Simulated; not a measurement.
Reactions of `CN[SiH2][SiH2]N`.

Computed with an electronic-structure code on PBE0-D4/def2-TZVP structures; ΔE is electronic, products minus reactants. CCSD(T)/CBS adds triple-zeta CCSD(T) − MP2 to the extrapolated MP2 energy (def2 sets, frozen cores). This one scheme is used for every species. DFT in def2-TZVPP. One conformer a species, not always the lowest.

```json
{"reaction": "`CN[SiH2][SiH2]N` + CH₃OH → `CO[SiH2][SiH2]N` + CH₃NH₂", "B2PLYP (kcal/mol)": "-10.4", "MP2/CBS(def2) (kcal/mol)": "-9.4", "CCSD/CBS(def2) (kcal/mol)": "-9.8"}
{"reaction": "`CN[SiH2][SiH2]N` + NH₃ → `CN[SiH2]N` + `N[SiH3]`", "B2PLYP (kcal/mol)": "-18.4", "MP2/CBS(def2) (kcal/mol)": "-18.6", "CCSD/CBS(def2) (kcal/mol)": "-17.7"}
{"reaction": "`CN[SiH2][SiH2]N` + H₂ → `CN[SiH2][SiH3]` + NH₃", "B2PLYP (kcal/mol)": "3.3", "MP2/CBS(def2) (kcal/mol)": "5.9", "CCSD/CBS(def2) (kcal/mol)": "3.4"}
{"reaction": "`CN[SiH2][SiH2]N` → `CN[SiH](N)[SiH3]`", "B2PLYP (kcal/mol)": "-5.3", "MP2/CBS(def2) (kcal/mol)": "-5.3", "CCSD/CBS(def2) (kcal/mol)": "-5.3"}
{"reaction": "`CN[SiH2][SiH2]N` + `OC#C[SiH3]` → `COC#C[SiH3]` + `N[SiH2][SiH2]N`", "B2PLYP (kcal/mol)": "-1.4", "MP2/CBS(def2) (kcal/mol)": "-0.4", "CCSD/CBS(def2) (kcal/mol)": "-0.4"}
{"reaction": "`CN[SiH2][SiH2]N` + `BNC` → `BN(C)[SiH2]N` + `CN[SiH3]`", "B2PLYP (kcal/mol)": "-14.5", "MP2/CBS(def2) (kcal/mol)": "-16.4", "CCSD/CBS(def2) (kcal/mol)": "-14.5"}
{"reaction": "`CN[SiH2][SiH2]N` + H–F → `CN[SiH2]F` + `N[SiH3]`", "B2PLYP (kcal/mol)": "-42.8", "MP2/CBS(def2) (kcal/mol)": "-40.9", "CCSD/CBS(def2) (kcal/mol)": "-40.9"}
{"reaction": "`CN[SiH2][SiH2]N` + `C=N` → `C=N[SiH2]NC` + `N[SiH3]`", "B2PLYP (kcal/mol)": "-15.5", "MP2/CBS(def2) (kcal/mol)": "-16.4", "CCSD/CBS(def2) (kcal/mol)": "-14.4"}
{"reaction": "`CN[SiH2][SiH2]N` + HCl → `CN[SiH2]Cl` + `N[SiH3]`", "B2PLYP (kcal/mol)": "-31.4", "MP2/CBS(def2) (kcal/mol)": "-32.4", "CCSD/CBS(def2) (kcal/mol)": "-30.6"}
{"reaction": "`CN[SiH2][SiH2]N` + `CCO` → `CCO[SiH2]N` + `CN[SiH3]`", "B2PLYP (kcal/mol)": "-30.7", "MP2/CBS(def2) (kcal/mol)": "-31.2", "CCSD/CBS(def2) (kcal/mol)": "-30.0"}
```

**Question.** Give the CCSD(T)/CBS values in the same order. (An estimate is asked.)

**Answer.** The program gave: -9.6, -16.9, 4.1, -5.4, -0.5, -14.4, -39.7, -14.0, -30.0, -29.3 kcal/mol.

Largest T1 diagnostic: 0.013, for `OC#C[SiH3]`.

Wall times of runs on species here (2 to 15 atoms): PBE0-D4/def2-TZVPP single point (24 runs), 0.05 to 12 s each on 2 to 4 threads, plus one NVIDIA H100 GPU for 2 of the runs; PBE0-D4/def2-TZVP relaxation (24 runs), 0.15 to 72 s each on 2 to 4 threads, plus one NVIDIA H100 GPU for 2 of the runs; CCSD(T)/def2-TZVPP single point (24 runs), 0.1 s to 6.6 min each on 2 to 4 threads, plus one NVIDIA H100 GPU for 3 of the runs; PBE0-D4/def2-TZVP vibrational analysis (18 runs), 0.15 s to 3.2 min each on 2 to 4 threads. They ran on various AMD EPYC, Arm Neoverse and Intel Xeon processors (where recorded). Some hosts and some GPUs were shared, so the times are rough. The program was a development build.
